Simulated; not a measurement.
Valence configurations of Cn I (all share [Rn]). All-electron calculation, scalar-relativistic Kohn-Sham, PBE, spin-polarised, spherical densities, finite nucleus; open shells are filled with parallel spins first (spin-orbit coupling, left out, can overturn this in heavy ions); Fermi nuclear charge, rms radius 6.07 fm (estimated from 0.836 A^(1/3) + 0.57 fm). Program: a radial shooting solver on a logarithmic mesh with Libxc functionals. Energies are relative to 5f14 6d10 7s2; eigenvalues in eV for spin up.

5f14 6d10 7s2: E (eV) 0.000; moment (Bohr magnetons) 0; e(5f) -72.549; e(6d) -8.090; e(7s) -9.266
5f14 6d9.5 7s2 7p0.5: E (eV) 3.815; moment (Bohr magnetons) 1; e(5f) -74.942; e(6d) -10.146; e(7p) -1.740; e(7s) -10.847
5f14 6d9 7s2 7p1: E (eV) 8.064; moment (Bohr magnetons) 2; e(5f) -77.164; e(6d) -11.999; e(7p) -2.423; e(7s) -12.216
5f14 6d10 7s1 7p1: E (eV) 8.365; moment (Bohr magnetons) 2; e(5f) -75.159; e(6d) -10.732; e(7p) -2.355; e(7s) -11.688
5f14 6d8 7s2 7p2: E (eV) 17.708; moment (Bohr magnetons) 4; e(5f) -81.435; e(6d) -15.453; e(7p) -3.646; e(7s) -14.654
5f14 6d8 7p4: E (eV) 40.699; moment (Bohr magnetons) 4; e(5f) -85.729; e(6d) -19.167; e(7p) -5.216
5f13.5 6d9 7s2 7p1.5: E (eV) 46.561; moment (Bohr magnetons) 3; e(5f) -82.826; e(6d) -14.217; e(7p) -3.044; e(7s) -13.540
5f13 6d10 7s2 7p1: E (eV) 76.315; moment (Bohr magnetons) 2; e(5f) -84.117; e(6d) -12.849; e(7p) -2.385; e(7s) -12.307
5f13 6d10 7s1 7p2: E (eV) 85.720; moment (Bohr magnetons) 4; e(5f) -86.286; e(6d) -15.007; e(7p) -3.533; e(7s) -14.235
5f11 6d10 7s2 7p3: E (eV) 256.99; moment (Bohr magnetons) 6; e(5f) -107.31; e(6d) -21.970; e(7p) -4.772; e(7s) -17.486

A standard periodic table (an extrapolation for this element) lists [Rn] 5f14 6d10 7s2 as the ground configuration; this level of theory agrees among the configurations tried. The energies are those of spherical high-spin densities, not of single terms.

Timing: 10 timed runs behind this took 0.35 to 0.37 s of wall time each (median 0.36 s), on one thread (processor not recorded).
